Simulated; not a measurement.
A nudged elastic band was laid between two geometries of Cl2GaH + H4Si (9 atoms, charge 0, multiplicity 1).

All numbers below come from RKS PBE-D4/def2-SVP.

```yaml
movable_images: 9
climbing_image: yes
spring: 5.0 eV/Å²
optimiser: quadratic models (default)
start_path: through a guess of the saddle point
force_threshold: 0.05 eV/Å
iteration_limit: 60
end_points: relaxed
```

First end point:

```xyz
9
Properties=species:S:1:pos:R:3
Ga -1.752 0.354 -0.043
H -2.652 -0.710 0.660
Cl -1.580 0.490 -2.199
Cl -0.984 2.088 1.021
H -0.036 -0.814 0.254
Si 1.434 -0.419 0.107
H 1.950 -0.180 1.493
H 2.096 -1.605 -0.535
H 1.525 0.796 -0.758
```

Last end point:

```xyz
9
Properties=species:S:1:pos:R:3
Ga -0.648 0.807 -0.420
H -1.826 -1.045 1.124
Cl -1.740 0.506 -2.271
Cl -1.684 2.083 1.001
H -1.690 -1.553 0.559
Si 1.555 -0.067 -0.050
H 1.833 -0.132 1.425
H 1.650 -1.440 -0.654
H 2.552 0.843 -0.714
```

(1) What changes between the two ends?

(2) What energy profile does the band end with?

(3) What is the geometry of the highest image?

(4) What are the harmonic wavenumbers there?

Answers

(1) Bonds broken: Ga1–H2, H5–Si6. Bonds formed: Ga1–Si6, H2–H5. Cl2GaH + H4Si becomes Cl2GaH3Si + H2.

(2) The forces met the threshold. The highest image is number 4 of 0 to 10, 38.9 kcal/mol above the first end and 39.2 kcal/mol above the last; the last end lies 0.3 kcal/mol below the first. A vibrational analysis at the climbing image gives one clearly imaginary mode, 1272i cm⁻¹: a first-order saddle point. The orbitals stay closed-shell, which can raise the energy where a bond breaks towards radicals; this wasn't checked here.

| image | path coordinate (Å) | energy (kcal/mol) | Ga1–H2 (Å) | H5–Si6 (Å) | Ga1–Si6 (Å) |
| --- | --- | --- | --- | --- | --- |
| 0 | 0.00 | 0.0 | 1.56 | 1.53 | 3.28 |
| 1 | 0.44 | 0.5 | 1.56 | 1.52 | 3.28 |
| 2 | 0.88 | 4.6 | 1.56 | 1.53 | 3.10 |
| 3 | 1.33 | 20.8 | 1.59 | 1.66 | 2.82 |
| 4 | 1.77 | 38.9 | 1.73 | 1.98 | 2.60 |
| 5 | 2.13 | 23.9 | 1.93 | 2.28 | 2.46 |
| 6 | 2.50 | 8.6 | 2.20 | 2.56 | 2.38 |
| 7 | 2.86 | 2.5 | 2.43 | 2.82 | 2.38 |
| 8 | 3.23 | 0.5 | 2.62 | 3.11 | 2.40 |
| 9 | 3.60 | -0.1 | 2.68 | 3.34 | 2.40 |
| 10 | 3.96 | -0.3 | 2.68 | 3.62 | 2.40 |

(3) 
```xyz
9
Properties=species:S:1:pos:R:3
Ga -1.178 0.495 -0.175
H -1.753 -0.918 0.641
Cl -1.738 0.414 -2.250
Cl -1.376 2.222 1.093
H -0.563 -0.881 0.515
Si 1.279 -0.307 0.058
H 1.816 -0.274 1.463
H 1.656 -1.595 -0.623
H 1.856 0.845 -0.723
```

(4) 1272i, 63, 76, 105, 128, 280, 383, 401, 422, 453, 483, 697, 814, 868, 895, 981, 1548, 1771, 2143, 2166, 2178 cm⁻¹.

The run took 100 s on 2 threads of Intel(R) Xeon(R) 6975P-C (Granite Rapids) (shared host), peak memory 0.18 GiB.
